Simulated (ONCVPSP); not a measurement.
PBE ONCV dataset for beryllium, scalar-relativistic all-electron reference.

ONCVPSP 4.0.1 was run on this input:

```
# ATOM AND REFERENCE CONFIGURATION
# atsym  z   nc   nv     iexc    psfile
  Be 4.00    1    1        4      upf
#
#   n    l    f
    1    0    2.00
    2    0    2.00
#
# PSEUDOPOTENTIAL AND OPTIMIZATION
# lmax
    2
#
#   l,   rc,      ep,       ncon, nbas, qcut
    0    1.70    0.00    4    8    4.50
    1    1.50    0.42    3    6    6.00
    2    1.85    0.12    3    6    5.40
#
# LOCAL POTENTIAL
# lloc, lpopt,  rc(5),   dvloc0
    4    5    1.15    2.00
#
# VANDERBILT-KLEINMAN-BYLANDER PROJECTORs
# l, nproj, debl
    0    2    2.50
    1    2    3.20
    2    2    2.00
#
# MODEL CORE CHARGE
# icmod, fcfact, rcfact
    1    0.55    0.00
#
# LOG DERIVATIVE ANALYSIS
# epsh1, epsh2, depsh
   -2.00    5.00    0.02
#
# OUTPUT GRID
# rlmax, drl
    6.00    0.01
#
# TEST CONFIGURATIONS
# ncnf
    4
# nvcnf
#   n    l    f
    1
    2    0    1.00
#
    1
    2    0    1.50
#
    2
    2    0    1.00
    2    1    1.00
#
    2
    2    0    0.00
    2    1    2.00
#
```

Command:

```bash
oncvpsp.x < Be.dat > Be.out
```

The program printed (shortened: citation, most of the input echo, consistency checks and plot data are left out):

```
ONCVPSP  (Optimized Norm-Conservinng Vanderbilt PSeudopotential)
scalar-relativistic version 4.0.1

#   n    l    f        energy (Ha)
    1    0    2.00    -3.9032592E+00
    2    0    2.00    -2.0615309E-01

Reference configufation results
  iterations    23
  all-electron total energy (Ha)   -1.46328711D+01

Begin loop to  construct optimized pseudo wave functions
and semi-local pseudopoentials for all angular momenta

   Wellstate for l =  0  n =  4
     eigenvalue =   2.2938
     asymptotic potential =   2.7938
     half-point radius =  3.6344

Calculating optimized projector #   1

 for l=   0

    Fraction of norm inside rc  0.218793
    Optimizing pswf for qcut=   4.49 a_B^-1,  ecut=  10.07 Ha
    Residual kinetic energy error=  2.69D-05 Ha

    Energy error per electron        Cutoff
         Ha          eV             Ha
         0.01000     0.27211        3.19
         0.00100     0.02721        6.32
         0.00010     0.00272        8.73
         0.00001     0.00027       15.32

Calculating optimized projector #   2

 for l=   0

    Fraction of norm inside rc  0.127789
    Optimizing pswf for qcut=   4.49 a_B^-1,  ecut=  10.07 Ha
    Residual kinetic energy error=  4.21D-04 Ha

    Energy error per electron        Cutoff
         Ha          eV             Ha
         0.01000     0.27211        7.06
         0.00100     0.02721        9.22
         0.00010     0.00272       19.41
         0.00001     0.00027       74.32

   Wellstate for l =  1  n =  3
     eigenvalue =   0.4200
     asymptotic potential =   0.9200
     half-point radius =  5.7771

   Wellstate for l =  1  n =  4
     eigenvalue =   3.6200
     asymptotic potential =   4.1200
     half-point radius =  2.7723

Calculating optimized projector #   1

 for l=   1

    Fraction of norm inside rc  0.157497
    Optimizing pswf for qcut=   6.01 a_B^-1,  ecut=  18.04 Ha
    Residual kinetic energy error=  5.02D-05 Ha

    Energy error per electron        Cutoff
         Ha          eV             Ha
         0.01000     0.27211        7.13
         0.00100     0.02721       12.40
         0.00010     0.00272       16.72
         0.00001     0.00027       44.62

Calculating optimized projector #   2

 for l=   1

    Fraction of norm inside rc  0.141346
    Optimizing pswf for qcut=   6.01 a_B^-1,  ecut=  18.04 Ha
    Residual kinetic energy error=  3.03D-03 Ha

    Energy error per electron        Cutoff
         Ha          eV             Ha
         0.01000     0.27211       14.55
         0.00100     0.02721       21.51
         0.00010     0.00272       60.24
         0.00001     0.00027       77.03

   Wellstate for l =  2  n =  3
     eigenvalue =   0.1200
     asymptotic potential =   0.6200
     half-point radius = 12.7475

   Wellstate for l =  2  n =  4
     eigenvalue =   2.1200
     asymptotic potential =   2.6200
     half-point radius =  3.3021

Calculating optimized projector #   1

 for l=   2

    Fraction of norm inside rc  0.004729
    Optimizing pswf for qcut=   5.39 a_B^-1,  ecut=  14.53 Ha
    Residual kinetic energy error=  4.57D-08 Ha

    Energy error per electron        Cutoff
         Ha          eV             Ha
         0.01000     0.27211        0.55
         0.00100     0.02721        1.52
         0.00010     0.00272        3.24
         0.00001     0.00027        6.43

Calculating optimized projector #   2

 for l=   2

    Fraction of norm inside rc  0.281978
    Optimizing pswf for qcut=   5.39 a_B^-1,  ecut=  14.53 Ha
    Residual kinetic energy error=  1.11D-04 Ha

    Energy error per electron        Cutoff
         Ha          eV             Ha
         0.01000     0.27211        5.86
         0.00100     0.02721       11.24
         0.00010     0.00272       14.58
         0.00001     0.00027       23.56

Construct Vanderbilt / Kleinmman-Bylander projectors

B matrix Hermiticity error, ll=   0
   1   2   -5.7846E-05

  Orthonormal projector coefficients  9.8241E+00  6.2766E-01

B matrix Hermiticity error, ll=   1
   1   2    5.3949E-05

  Orthonormal projector coefficients -7.0044E+00  4.8989E+00

B matrix Hermiticity error, ll=   2
   1   2    6.3284E-06

  Orthonormal projector coefficients  4.4396E+00 -1.0263E+00

Model core correction analysis
  based on d2Exc/dn_idn_j

d2excae - all-electron derivatives

   -1.218849D-02

d2excps - pseudofunction derivatives with no core correction

   -1.403987D-02

rms 2nd derivative error    1.851380E-03

Polynomial model core charge

d2excps - pseudofunction derivatives with core correction

   -1.260820D-02

rms 2nd derivative error    4.197110E-04

Pseudoatom total energy   -1.008744

Diagnostic tests using Vanderbilt-Kleinman-Bylander pseudopotentials
  1 or more projectors used as specified by nproj input data

   l    rcore       rmatch      e in        delta e   norm test  slope test

   0   1.7078368   1.7596904  -0.2061531  -0.0000005   1.0000076   1.0000021
   0   1.7078368   1.7596904   2.2938469   0.0000008   1.0001823   1.0001823

   1   1.5062212   1.5519534   0.4200000  -0.0000483   1.0000133   1.0000133
   1   1.5062212   1.5519534   3.6200000  -0.0000276   1.0000979   1.0000979

   2   1.8570265   1.9134098   0.1200000  -0.0000091   1.0000179   1.0000179
   2   1.8570265   1.9134098   2.1200000   0.0000103   1.0000842   1.0000842

 Testing for bound ghosts
   n   l    E NL Schr. Eq   E Basis Diag.   E Cutoff

   1   0       -0.206154       -0.181938     89.17

   2   1       -0.074159        0.001249     67.69

 Testing for highly-localized positive-energy ghosts
       l    <radius>/rc     E Basis Diag.   E Cutoff

       0        0.408385        3.533725     89.17  WARNING - GHOST(+)

Test configuration 0

   n   l     f        eae           eps        diff
   1   0  2.0000   -3.90325919
   2   0  2.0000   -0.20615309   -0.20615354   -4.54D-07

    Total energies and differences
      AE_ref= -1.46328711D+01  AE_tst= -1.46328711D+01  dif=  0.00D+00
      PS_ref= -1.00874358D+00  PS_tst= -1.00874358D+00  dif=  3.11D-15
      PSP excitation error= -3.11D-15

Test configuration 1

   n   l     f        eae           eps        diff
   1   0  2.0000   -4.32864212
   2   0  1.0000   -0.50348368   -0.50287576    6.08D-04

    Total energies and differences
      AE_ref= -1.46328711D+01  AE_tst= -1.42818952D+01  dif=  3.51D-01
      PS_ref= -1.00874358D+00  PS_tst= -6.57982912D-01  dif=  3.51D-01
      PSP excitation error=  2.15D-04

Test configuration 2

   n   l     f        eae           eps        diff
   1   0  2.0000   -4.10095771
   2   0  1.5000   -0.34904321   -0.34886850    1.75D-04

    Total energies and differences
      AE_ref= -1.46328711D+01  AE_tst= -1.44946650D+01  dif=  1.38D-01
      PS_ref= -1.00874358D+00  PS_tst= -8.70571475D-01  dif=  1.38D-01
      PSP excitation error=  3.40D-05

Test configuration 3

   n   l     f        eae           eps        diff
   1   0  2.0000   -3.95544474
   2   0  1.0000   -0.22655532   -0.22637223    1.83D-04
   2   1  1.0000   -0.09315356   -0.09318594   -3.24D-05

    Total energies and differences
      AE_ref= -1.46328711D+01  AE_tst= -1.45001177D+01  dif=  1.33D-01
      PS_ref= -1.00874358D+00  PS_tst= -8.76087047D-01  dif=  1.33D-01
      PSP excitation error=  9.69D-05

Test configuration 4

   n   l     f        eae           eps        diff
   1   0  2.0000   -4.00010063
   2   1  2.0000   -0.10800269   -0.10799638    6.31D-06

    Total energies and differences
      AE_ref= -1.46328711D+01  AE_tst= -1.43663902D+01  dif=  2.66D-01
      PS_ref= -1.00874358D+00  PS_tst= -7.42704626D-01  dif=  2.66D-01
      PSP excitation error=  4.42D-04
```

The run took about 2 s on one core of a shared server CPU.
